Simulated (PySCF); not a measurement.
# Nuclear quadrupole coupling in (Et2Ga-mu-SMe)2

Species: (Et2Ga-mu-SMe)2, C₁₀H₂₆Ga₂S₂.
Cartesian coordinates in Å at the PBE0-D3(BJ)/def2-SVP level; atoms count from 1:
```
atom  x, y, z in Å
Ga1    0.5740   -0.5078    1.3376
C2    -0.0566   -2.2416    2.0543
C3     0.6346   -3.4516    1.4333
C4     2.2443    0.4260    1.8637
C5     3.4629   -0.4944    1.8453
S6     0.5493   -0.7012   -1.0760
C7     1.8491    0.4649   -1.5901
Ga8   -1.4427    0.6656   -0.9705
C9    -1.1244    2.3575   -1.9538
C10   -1.0460    2.1500   -3.4639
C11   -2.9648   -0.5647   -1.2459
C12   -2.9695   -1.8119   -0.3710
S13   -1.2545    1.0587    1.4047
C14   -0.4160    2.6740    1.4747
H15   -1.1472   -2.3083    1.9180
H16    0.1095   -2.2155    3.1456
H17    0.2664   -4.4027    1.8534
H18    1.7253   -3.4302    1.5925
H19    0.4770   -3.4932    0.3436
H20    2.0842    0.8263    2.8804
H21    2.4145    1.3057    1.2214
H22    4.3856    0.0229    2.1582
H23    3.6510   -0.9106    0.8417
H24    3.3320   -1.3557    2.5202
H25    2.8163    0.1122   -1.2097
H26    1.6618    1.4794   -1.2168
H27    1.8830    0.4874   -2.6871
H28   -0.2148    2.8595   -1.5848
H29   -1.9591    3.0354   -1.7028
H30   -0.8963    3.0961   -4.0112
H31   -1.9659    1.6912   -3.8610
H32   -0.2154    1.4816   -3.7441
H33   -3.8890    0.0194   -1.0916
H34   -2.9603   -0.8422   -2.3146
H35   -3.0270   -1.5550    0.6990
H36   -2.0554   -2.4123   -0.5102
H37   -3.8242   -2.4738   -0.5887
H38   -1.1252    3.4528    1.1672
H39    0.4647    2.7077    0.8219
H40   -0.1033    2.8614    2.5101
```

Field gradients from the PBE0/pcSseg-1 (pcSseg-2 on Ga) density (PySCF, non-relativistic), principal values in atomic units, ordered |Vxx| ≤ |Vyy| ≤ |Vzz|:

```json
{"atom": "Ga1", "Vxx": "0.6564", "Vyy": "1.7485", "Vzz": "-2.4049"}
{"atom": "S6", "Vxx": "-0.7503", "Vyy": "-1.1981", "Vzz": "1.9484"}
{"atom": "Ga8", "Vxx": "0.6847", "Vyy": "1.7365", "Vzz": "-2.4212"}
{"atom": "S13", "Vxx": "-0.7343", "Vyy": "-1.1969", "Vzz": "1.9312"}
```

Task: Find the asymmetry η = (Vxx − Vyy)/Vzz and the couplings χ = eQV/h (234.96 MHz × Q in barn × V in au), with Q(69Ga) = 0.171 b, Q(33S) = −0.0678 b.

Result: 
| atom | environment | nucleus | η | χzz (MHz) | χxx (MHz) | χyy (MHz) |
| --- | --- | --- | --- | --- | --- | --- |
| Ga1 | gallium bonded to 2 C and 2 S | 69Ga | 0.45 | -96.63 | 26.37 | 70.25 |
| S6 | sulfur bonded to C and 2 Ga | 33S | 0.23 | -31.04 | 11.95 | 19.09 |
| Ga8 | gallium bonded to 2 C and 2 S | 69Ga | 0.43 | -97.28 | 27.51 | 69.77 |
| S13 | sulfur bonded to C and 2 Ga | 33S | 0.24 | -30.77 | 11.70 | 19.07 |

The tensor is traceless: Vxx + Vyy + Vzz = 0.

Task: What is Vzz at Ga1 in SI units (1 au = 9.71736 × 10²¹ V/m²)?

Result: -2.4049 au = -23.369 × 10²¹ V/m².

Task: And the gradient at the other heavy atoms, for which no coupling is worked out here?

Result: 
| atom | environment | Vzz (au) | η |
| --- | --- | --- | --- |
| C2 | carbon bonded to C, Ga and 2 H | -0.085 | 0.81 |
| C3 | carbon bonded to C and 3 H | 0.054 | 0.31 |
| C4 | carbon bonded to C, Ga and 2 H | -0.109 | 0.55 |
| C5 | carbon bonded to C and 3 H | 0.050 | 0.26 |
| C7 | carbon bonded to S and 3 H | 0.290 | 0.02 |
| C9 | carbon bonded to C, Ga and 2 H | -0.106 | 0.54 |
| C10 | carbon bonded to C and 3 H | 0.052 | 0.17 |
| C11 | carbon bonded to C, Ga and 2 H | -0.095 | 0.56 |
| C12 | carbon bonded to C and 3 H | 0.050 | 0.09 |
| C14 | carbon bonded to S and 3 H | 0.292 | 0.02 |

Were the hydrogens deuterons (Q(2H) = 0.00286 b), χzz would run from 194 kHz (H19, H36, H30, H35 and 3 more) to 200 kHz (H28, H21, H39, H26 and 1 more).

Geometry: PBE0-D3(BJ)/def2-SVP, one conformer, isolated molecule. The calculation is non-relativistic, for gallium too. A larger basis could move these couplings by a tenth or more.

Run time: the PBE0/pcSseg-1 Ga:pcSseg-2 NMR shielding run behind this (40 atoms in its input) took 3.5 min of wall time on 2 threads of Intel Xeon 6975P-C, with a peak memory of 5 GiB. The host was shared with other jobs.
